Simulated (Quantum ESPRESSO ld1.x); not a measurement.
At+, 84 electrons, occupied as [Hg] 6p3 6d1 (not the ground configuration). Calculated with ld1.x of Quantum ESPRESSO 7.5: Dirac Kohn-Sham, revPBE, spin-unpolarised, spherical densities, point nucleus; open shells fill j = l - 1/2 first.

Unscreened Slater integrals over Kohn-Sham orbitals (eV). Large and small components are both included. Empty in this configuration: 7s1/2.

F0(6d3/2,6d3/2): 5.6882
F2(6d3/2,6d3/2): 2.9557
F0(6d3/2,6p3/2): 6.8819
F2(6d3/2,6p3/2): 2.9784
G1(6d3/2,6p3/2): 3.0769
G3(6d3/2,6p3/2): 1.9018
F0(6d3/2,6p1/2): 7.0263
G1(6d3/2,6p1/2): 2.4046
F0(6d3/2,6s1/2): 7.1749
G2(6d3/2,6s1/2): 1.2033
F0(6d3/2,7s1/2): 5.2522
G2(6d3/2,7s1/2): 2.3244
F0(6p3/2,6p3/2): 9.7904
F2(6p3/2,6p3/2): 5.3240
F0(6p3/2,6p1/2): 10.329
G2(6p3/2,6p1/2): 5.4121
F0(6p3/2,6s1/2): 10.941
G1(6p3/2,6s1/2): 6.4407
F0(6p3/2,7s1/2): 6.0265
G1(6p3/2,7s1/2): 0.80210
F0(6p1/2,6p1/2): 11.005
F0(6p1/2,6s1/2): 11.799
G1(6p1/2,6s1/2): 7.9275
F0(6p1/2,7s1/2): 6.1228
G1(6p1/2,7s1/2): 0.52441
F0(6s1/2,6s1/2): 12.850
F0(6s1/2,7s1/2): 6.2334
G0(6s1/2,7s1/2): 0.28557
F0(7s1/2,7s1/2): 4.9717

Timing: the run behind this needed 1.9 s (wall time) on one thread (processor not recorded).
